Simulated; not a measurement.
Relaxed structures of CH₃BOS, singlet (PBE0-D4/def2-TZVP; forces vanish, vibrations not checked; lower isomers may exist, and structures with a doubtful reference or unclear bonds are left out; Å). Computed with an electronic-structure code (basis: def2-TZVPP); correlated methods freeze the cores.

Q: Rank them by CCSD(T) energy, lowest first, and give each one's height above the lowest. Links in brackets join atoms within 1.22 times the sum of their covalent radii (1.1 for two metals). (To be estimated.)
A.
CH₃BOS ([BH2][O][C][SH])
```
7
angstrom
B -1.1731 0.6338 0.4623
C 0.4627 -1.0016 0.1714
S 1.9609 -1.3010 -0.5506
O 0.0415 0.2498 -0.0696
H -1.4994 1.7536 0.2155
H -1.8030 -0.1395 1.1112
H 2.2498 -0.1170 -1.1622
```
B.
CH₃BOS ([OH][BH][CH][S])
```
7
angstrom
B -1.0017 -0.0641 -0.1495
C 0.4106 -0.5238 0.3541
S 0.6386 -1.1653 1.8169
O -1.0658 0.4593 -1.3927
H -1.9744 -0.1744 0.5409
H 1.2718 -0.4053 -0.3102
H -1.9515 0.7250 -1.6532
```
C.
CH₃BOS ([SH][CH]1[BH][O]1)
```
7
angstrom
B -0.7443 0.6950 -0.2510
C 0.0469 -0.5130 0.2116
S 1.2459 -1.2833 -0.8134
O -1.3788 -0.4662 -0.2904
H -0.9562 1.8294 -0.5105
H 0.0771 -0.7980 1.2581
H 1.0599 -2.5518 -0.4043
```
D.
CH₃BOS ([OH2][BH][C][S])
```
7
angstrom
B -0.5920 0.4447 -0.1430
C -0.6226 -0.8277 -0.7536
S -0.6229 -2.2503 -1.4162
O 0.7340 0.6589 0.7407
H -1.2961 1.3953 -0.1163
H 0.7772 -0.0182 1.4285
H 1.5151 0.5623 0.1804
```

A: Computed: B (0.0 kJ/mol), C (105.9 kJ/mol), A (233.8 kJ/mol), D (268.8 kJ/mol). Heights count from the lowest.

No T1 diagnostic of these runs exceeds 0.020. The restricted Hartree–Fock reference is unstable towards an unrestricted one at one or more of these structures.

For scale, one of the runs: CCSD(T)/def2-TZVPP, 177 basis functions, launched by `dft run in.yaml --threads 2 --pin off --events-out ev --progress --plain --max-ram 4352MiB`. Time: 41 s of wall clock on 2 CPU threads of an Arm Neoverse V2; the host was shared. Peak host memory: 1.6 GiB.
